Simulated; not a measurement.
Starting geometry of a relaxation: WF6 (intended: bonds 6 F–W), bond W1-F6 stretched by 1.4 A.

```xyz
7

W     -0.0972    -0.1737    -0.0199
F      1.0105    -0.6342    -1.4118
F     -1.2049     0.2868     1.3720
F     -1.2601     0.6127    -1.2055
F     -0.9900    -1.7693    -0.2025
F      1.4759     2.6376     0.3018
F      1.0657    -0.9601     1.1657
```
Charge 0, spin multiplicity 3.

The numbers are results of PBE/def2-TZVP with def2 ECPs, unrestricted as run, not measurements.

After 24 energy evaluations the energy has fallen by 38.3 kcal/mol and the intended bonds are there. Against the start: Newly counted as bonds: W1–F6 (3.24 → 1.95 Å). The end point (D2h): minimum.

Final geometry:
```xyz
7

W      0.0000    -0.0001    -0.0001
F      1.1065    -0.6115    -1.4890
F     -1.1064     0.6115     1.4889
F     -1.1689     0.7907    -1.1932
F     -0.8620    -1.7269    -0.3002
F      0.8620     1.7268     0.3001
F      1.1687    -0.7908     1.1932
```

Another start of this set ends 1.03 kcal/mol lower at this level (same bonds; that end against this one: F–W 1.85/1.87/2.07 against 1.85/1.95 Å; sorted bond angles differing by up to 23°, perhaps another electronic state; C2). At the end point <S²> = 2.00. Spin–orbit coupling is left out, which matters for heavy atoms. The multiplicity was held at 3, so this is an excited state (fluorine-to-tungsten charge transfer): the ground state of d⁰ WF6 is the octahedral closed-shell singlet, which was not computed here. Bonds are judged by distance (1.2 times the sum of covalent radii, 1.32 for bridging hydrogen, 1.5 where pieces are held stiffly; atoms across a flat four-ring of two O, N, S or halogen bridges, and doubly bridged s-block atoms, are not joined).

The first relaxation and Hessian took around 20 core-minutes (rough).
